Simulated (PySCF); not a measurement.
The bridging unit E of a benzo-fused heterole is swapped. All species are isolated molecules in the gas phase. Strings in code marks are SMILES.

The LUMO from two functionals at the same geometries (PBE0-D3(BJ)/def2-SVP), both in PySCF: PBE-D3(BJ)/def2-TZVP and ωB97X-D3(BJ)/def2-TZVP. 

| species | ωB97X-D3(BJ)/def2-TZVP (eV) |
|---|---|
| E = [BH] (`B1C=Cc2ccccc21`) | -0.63 |
| E = [GaH] (`[CH]1=Cc2cccc[c]2[GaH]1`) | -0.23 |
| E = S(=O)(=O) (`O=S1(=O)C=Cc2ccccc21`) | -0.24 |
| E = B(C) (`CB1C=Cc2ccccc21`) | -0.30 |

Question: What does PBE-D3(BJ)/def2-TZVP give for each?

Answer: 
- E = [BH] (`B1C=Cc2ccccc21`): -3.52
- E = [GaH] (`[CH]1=Cc2cccc[c]2[GaH]1`): -2.93
- E = S(=O)(=O) (`O=S1(=O)C=Cc2ccccc21`): -3.03
- E = B(C) (`CB1C=Cc2ccccc21`): -3.18
Over these rows, drawn at random from the members with no instability flagged (it was tested for open shells, ions and some series alone), PBE minus ωB97X-D3(BJ): mean -2.82 eV, from -2.89 eV to -2.70 eV.
